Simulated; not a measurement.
Cs3+, 52 electrons, occupied as [Kr] 4d10 5s2 5p4.

Calculated with a radial shooting solver on a logarithmic mesh with Libxc functionals: Dirac Kohn-Sham, LDA (Slater exchange, Perdew-Wang correlation), spin-unpolarised, spherical densities, finite nucleus; open shells fill j = l - 1/2 first; Fermi nuclear charge, rms radius 4.8041 fm.

Energy parts (hartree):
| part | energy |
|---|---|
| total | -7781.6408 |
| kinetic | 8284.3362 |
| electron-nucleus | -18872.2146 |
| Hartree | 2991.8063 |
| exchange-correlation | -185.5687 |

Orbitals (lengths in bohr, moments of r in powers of bohr):
| orbital | occ. | eigenvalue (hartree) | <1/r> | small-component weight |
|---|---|---|---|---|
| 1s1/2 | 2 | -1314.165 | 59.34 | 4.11e-02 |
| 2s1/2 | 2 | -207.0365 | 13.91 | 8.85e-03 |
| 2p1/2 | 2 | -194.9444 | 13.90 | 8.89e-03 |
| 2p3/2 | 4 | -182.0157 | 12.73 | 8.41e-03 |
| 3s1/2 | 2 | -43.89415 | 4.981 | 2.65e-03 |
| 3p1/2 | 2 | -38.83049 | 4.897 | 2.60e-03 |
| 3p3/2 | 4 | -36.35385 | 4.607 | 2.47e-03 |
| 3d3/2 | 4 | -27.41795 | 4.468 | 2.35e-03 |
| 3d5/2 | 6 | -26.89151 | 4.394 | 2.31e-03 |
| 4s1/2 | 2 | -9.15284 | 2.039 | 7.93e-04 |
| 4p1/2 | 2 | -7.33370 | 1.933 | 7.30e-04 |
| 4p3/2 | 4 | -6.82323 | 1.837 | 6.86e-04 |
| 4d3/2 | 4 | -3.85784 | 1.604 | 5.45e-04 |
| 4d5/2 | 6 | -3.77294 | 1.580 | 5.34e-04 |
| 4f5/2 | 0 | -0.68755 | 0.8929 | 1.94e-04 |
| 4f7/2 | 0 | -0.68253 | 0.8848 | 1.91e-04 |
| 5s1/2 | 2 | -1.98927 | 0.7924 | 1.71e-04 |
| 5p1/2 | 2 | -1.50875 | 0.7013 | 1.38e-04 |
| 5p3/2 | 2 | -1.43417 | 0.6716 | 1.29e-04 |
| 6s1/2 | 0 | -0.69582 | 0.3610 | 4.84e-05 |

The highest occupied level is 5p3/2 at -39.026 eV. For comparison, the ionisation energy in NIST's Atomic Spectra Database is 43 eV (theoretical). In exact Kohn-Sham theory the highest level is minus the ionisation energy, but local and semilocal functionals leave it too shallow, through self-interaction and a potential that decays too fast; potentials with the right tail come closer. The density falls to 0.001 e/bohr^3 at r = 3.59 bohr.

Run on one thread of a shared host, so times are rough (Intel(R) Xeon(R) Platinum 8488C): 0.13 s of CPU time, 0.14 s wall, 14 iterations on 2259 mesh points.

Beside tabulated values, note that spin-unpolarised runs miss the spin-polarisation part of the exchange energy of open shells.
